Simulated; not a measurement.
Cost and result for the atomization energy of C₅H₅In (`C#[C][In]([CH3])[C]#C`) (11 atoms, 10 bonds).

```xyz
11

C    -2.448   -1.482    1.569
C    -1.539   -0.931    0.993
In    0.007    0.009   -0.058
C     0.063    0.051   -2.189
C     1.485    0.892    1.129
C     2.358    1.414    1.785
H    -3.246   -1.966    2.086
H     0.231   -0.959   -2.566
H     0.861    0.702   -2.542
H    -0.895    0.401   -2.577
H     3.122    1.871    2.371
```

Charge 0, multiplicity 1. Correlated methods include outer-core shells of In, which these sets cover unevenly. In: def2 effective core potential. The structure was optimised at the PBE0-D4/def2-TZVP level. Program: an electronic-structure code. All runs use 4 threads of an AMD EPYC 7B13 on a shared host. Times are those of one run each, without the atoms' runs, and a repeat can differ threefold. Electronic energies, without spin–orbit coupling; frozen cores. CCSD(T)/CBS adds CCSD(T) − MP2 in def2-TZVPP to the MP2 limit, and its time is that of the two runs behind it. T1 = 0.014. With those shells the extrapolation isn't a true limit.

CCSD(T)/CBS is a level of theory with its own doubt, some kJ/mol a heavy atom from the limit and from the frozen cores, so smaller differences don't rank the functionals.

```csv
level,functions,wall time,atomization (kJ/mol),difference from CCSD(T)/CBS,per bond
LDA (SPW92)/def2-TZVPP,275,1.8 s,5131.7,640.2,64.0
BLYP-D4/def2-TZVPP,275,2.8 s,4464.6,-26.9,-2.7
PBE-D4/def2-TZVPP (with forces),275,3 s,4604.1,112.6,11.3
r2SCAN-D4/def2-TZVPP (with forces),275,4.5 s,4485.4,-6.1,-0.6
CAM-B3LYP-D4/def2-TZVPP,275,4.6 s,4478.2,-13.3,-1.3
r2SCANh-D4/def2-TZVPP,275,5.5 s,4452.3,-39.2,-3.9
PBE-QIDH/def2-TZVPP,275,7 s,4486.3,-5.2,-0.5
B2PLYP/def2-TZVPP,275,7.5 s,4447.5,-44.0,-4.4
B97M-V/def2-TZVPP,275,8 s,4473.8,-17.7,-1.8
CCSD(T)/def2-SVP,121,12 s,4277.9,-213.6,-21.4
MP2/def2-QZVPP,517,23 s,4566.4,74.9,7.5
CCSD(T)/def2-TZVPP,275,4.3 min,4386.8,-104.7,-10.5
CCSD(T)/CBS(def2),–,4.7 min,4491.5,0.0,0.0
```

From r2SCAN to r2SCAN0 (25 % exact exchange), in def2-TZVPP and without D4, the atomization energy moves by −81.7 kJ/mol: exact exchange takes away binding that semilocal exchange gives to molecules. Leaving LDA and LC-ωPBE aside and taking each functional with its dispersion term where it has one, the values, not all of them listed here, spread over 289.1 kJ/mol, from BHLYP-D4 to PBE-D4. LDA lies +549.1 kJ/mol from PBE without D4, its usual overbinding. In def2-TZVPP, CCSD(T) changes the Hartree–Fock value by +1141.6 kJ/mol (the triples alone add +92.8 kJ/mol) and MP2 changes it by +1259.3 kJ/mol; breaking electron pairs costs correlation energy, which Hartree–Fock lacks.

Spin–orbit coupling would lower the free In atoms strongly, and the atomization energy with them, by more than many differences here.
